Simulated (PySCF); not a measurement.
# Which is lower?

The two ends of one reaction step of CH4BFO, singlet (PBE0-D4/def2-TZVP).

A:

```json
{"atom": "B1", "x (Å)": "-1.9453", "y (Å)": "-0.0549", "z (Å)": "-0.7702"}
{"atom": "C2", "x (Å)": "1.1707", "y (Å)": "0.0304", "z (Å)": "0.4432"}
{"atom": "O3", "x (Å)": "-1.7412", "y (Å)": "-0.7559", "z (Å)": "-1.7305"}
{"atom": "H4", "x (Å)": "0.8766", "y (Å)": "-0.4785", "z (Å)": "-0.4752"}
{"atom": "F5", "x (Å)": "-2.1789", "y (Å)": "0.6914", "z (Å)": "0.2457"}
{"atom": "H6", "x (Å)": "2.2411", "y (Å)": "-0.1021", "z (Å)": "0.5969"}
{"atom": "H7", "x (Å)": "0.9498", "y (Å)": "1.0953", "z (Å)": "0.3663"}
{"atom": "H8", "x (Å)": "0.6332", "y (Å)": "-0.3938", "z (Å)": "1.2917"}
```

B:

| atom | x (Å) | y (Å) | z (Å) |
| --- | --- | --- | --- |
| B1 | -0.6718 | -0.0482 | -0.3309 |
| C2 | 0.4781 | 0.3197 | 0.6673 |
| O3 | -0.5394 | -0.7798 | -1.4625 |
| H4 | 0.3595 | -1.0740 | -1.6189 |
| F5 | -1.9078 | 0.3798 | -0.0775 |
| H6 | 1.4589 | -0.0678 | 0.3863 |
| H7 | 0.5557 | 1.4069 | 0.7615 |
| H8 | 0.2377 | -0.0545 | 1.6668 |

PySCF 2.14 with density fitting (its default auxiliary sets; JK sets also for MP2 and CCSD(T)); basis: def2-TZVPP; cores frozen in the correlated methods. B3LYP uses VWN-RPA correlation.

(1) Which structure is lower at CCSD(T), and by how much? (An estimate is asked for; the value comes from the calculation.)

No T1 diagnostic of these runs exceeds 0.014.

Answers

(1) Computed: B, by 1.141 eV (electronic energy, against the other). By their contacts, A is a complex of BOF + CH₄ and B is CH₄BFO ([CH3][B]([OH])[F]).

All methods give the same order:

```csv
method,E(B) − E(A) (eV)
SPW92,-1.506
PBE-D4,-1.115
r2SCAN-D4,-1.207
PBE0-D4,-1.291
B3LYP-D4,-1.063
BHLYP-D4,-1.248
wB97M-V,-1.199
HF,-1.190
MP2,-1.079
CCSD,-1.176
CCSD(T),-1.141
```

Labels in which every atom is bracketed show which atoms are joined, not bond orders.

For scale, one of the runs: CCSD(T)/def2-TZVPP, 180 basis functions, launched by `OMP_NUM_THREADS=4 python run.py`. Hardware: 4 CPU threads of an Arm Neoverse V2, shared host. Wall time 4 min; peak host memory 2 GiB.
